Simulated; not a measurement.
```yaml
crystal:
  periodic: [false, false, false]
  atoms:
    - {symbol: W, position_ang: [0.072075, -0.060072, 1.282827]}
    - {symbol: S, position_ang: [0.191531, -0.158679, 3.411747]}
    - {symbol: S, position_ang: [2.278568, -0.602028, 0.661890]}
    - {symbol: C, position_ang: [2.337011, -0.541583, -1.160444]}
    - {symbol: H, position_ang: [1.435845, -1.004680, -1.591039]}
    - {symbol: H, position_ang: [3.239472, -1.075327, -1.490363]}
    - {symbol: H, position_ang: [2.389543, 0.511963, -1.473464]}
    - {symbol: S, position_ang: [0.699937, 2.066337, 0.378111]}
    - {symbol: C, position_ang: [-0.611021, 3.319575, 0.580043]}
    - {symbol: H, position_ang: [-1.477821, 3.113387, -0.065518]}
    - {symbol: H, position_ang: [-0.164455, 4.282591, 0.290293]}
    - {symbol: H, position_ang: [-0.940318, 3.369646, 1.627045]}
    - {symbol: S, position_ang: [-2.187128, 0.525854, 0.965174]}
    - {symbol: C, position_ang: [-2.448561, 0.635921, -0.837023]}
    - {symbol: H, position_ang: [-1.598955, 1.142860, -1.319860]}
    - {symbol: H, position_ang: [-3.379836, 1.192658, -1.012930]}
    - {symbol: H, position_ang: [-2.540125, -0.383966, -1.239629]}
    - {symbol: S, position_ang: [-0.664187, -2.096608, 0.260919]}
    - {symbol: C, position_ang: [0.654016, -3.356917, 0.195461]}
    - {symbol: H, position_ang: [1.442853, -3.087657, -0.522772]}
    - {symbol: H, position_ang: [0.171617, -4.290997, -0.129495]}
    - {symbol: H, position_ang: [1.099939, -3.502268, 1.189044]}
basis:
  gaussian: {orbitals: def2-TZVPD, initial_orbitals: start.molden}
hamiltonian: {xc: pbe0, dispersion: d4}
scf: {omitted_lower_state_checks: [starts]}
output: {orbitals: {seedname: orbitals}}
```

The file start.molden holds the orbitals of an earlier run on this structure, at another level or in another basis.

```sh
$ dft run in.yaml --threads 4 --pin off --events-out ev --progress --plain --max-ram 6963MiB
```

Does this run fit into the memory that it is given?

No. It has 529 basis functions, and the program plans for 7.25 GiB where 6.79 GiB are given.

Run time: the PBE0-D4/def2-TZVPD single point behind this (22 atoms in its input) lasted 13 s of wall time on 4 threads of Intel Xeon at 2.6 GHz. The host was shared, so the time is rough. The program was a development build.
